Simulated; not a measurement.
Species: Cf30+. Configuration: [Xe] 4f14. Method: scalar-relativistic Kohn-Sham, exchange-only LDA, spin-polarised, spherical densities, point nucleus; computed with a radial shooting solver on a logarithmic mesh with Libxc functionals.

Normalised radial functions P(r) = r R(r), r in bohr:

```
   r/bohr * 4d, o 5p (the largest magnitude, 2, reaches the edge; | marks zero, & curves that meet)
 0.001663                             &
  0.00189                             &
 0.002148                             &
 0.002442                             &
 0.002797                             *o
 0.003179                             *o
 0.003613                             *o
  0.00414                             *o
 0.004705                             *o
 0.005348                             *o
 0.006078                             * o
 0.006963                             * o
 0.007914                             * o
 0.008995                             *  o
  0.01031                             *  o
  0.01171                             |*  o
  0.01331                             |*  o
  0.01513                             |*   o
  0.01733                             | *   o
   0.0197                             | *   o
  0.02239                             |  *   o
  0.02565                             |   *  o
  0.02916                             |    * o
  0.03314                             |     &
  0.03766                             |    o  *
  0.04315                             |   o     *
  0.04904                             | o        *
  0.05574                             o            *
  0.06386                          o  |              *
  0.07258                       o     |               *
  0.08249                     o       |                *
  0.09375                    o        |               *
   0.1074                    o        |            *
   0.1221                      o      |         *
   0.1387                         o   |   *
    0.159                          *  |o
   0.1807                   *         |     o
   0.2053            *                |         o
   0.2334       *                     |            o
   0.2674   *                         |           o
   0.3039  *                          |        o
   0.3454    *                        |  o
   0.3957       *               o     |
   0.4497            *   o            |
   0.5111          o      *           |
   0.5809        o            *       |
   0.6656         o               *   |
   0.7564            o              * |
   0.8597                 o          *|
    0.985                      o      *
    1.119                         o   *
    1.272                           o *
    1.446                            o*
    1.657                             &
    1.883                             &
```

4d: eigenvalue -1746.7 eV, 1 radial node at r = 0.151 bohr, <r> = 0.320 bohr, 90 % of the charge inside 0.472 bohr. 5p: eigenvalue -1012.4 eV, 3 radial nodes at r = 0.0548, 0.156, 0.362 bohr, <r> = 0.610 bohr, 90 % of the charge inside 0.853 bohr.

Timing: the calculation behind this took 0.28 s of wall time on one thread (processor not recorded).
